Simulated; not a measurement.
The numbers below are computed, except where a source is named.
Correlation energies from several functionals, in hartree. Species: Fr+ [Rn]; Yb [Xe] 4f14 6s2; N3+ [He] 2s2. Code: a radial shooting solver on a logarithmic mesh with Libxc functionals. Model: non-relativistic Kohn-Sham, PBE, spin-polarised, spherical densities, point nucleus. Every spin shell is full or empty, so the densities are truly spherical. Functionals are evaluated on that one density, not self-consistently.

| functional | Fr+ | Yb | N3+ |
|---|---|---|---|
| PW92 | -9.0607 | -7.1096 | -0.29214 |
| PZ | -9.0714 | -7.1132 | -0.29173 |
| Wigner | -4.6569 | -3.7651 | -0.20357 |
| Chachiyo | -8.9643 | -7.0276 | -0.28622 |
| PBE | -5.3616 | -4.1272 | -0.098790 |
| LYP | -4.6951 | -3.7358 | -0.11995 |
| P86 | -6.0242 | -4.6532 | -0.11443 |
| PW91 | -5.7486 | -4.4351 | -0.11329 |
| OP (B88) | -4.6090 | -3.6472 | -0.12857 |
| TPSS | -5.3592 | -4.1278 | -0.10062 |
| revTPSS | -5.4037 | -4.1678 | -0.10539 |
| r2SCAN | -5.4028 | -4.2156 | -0.10031 |
| B95 | -6.6693 | -5.1153 | -0.12505 |
| Tao-Mo | -5.2433 | -4.0284 | -0.077272 |

Run times: 3 timed runs behind this took 0.09 to 0.35 s of wall time each, on one thread (processor not recorded).
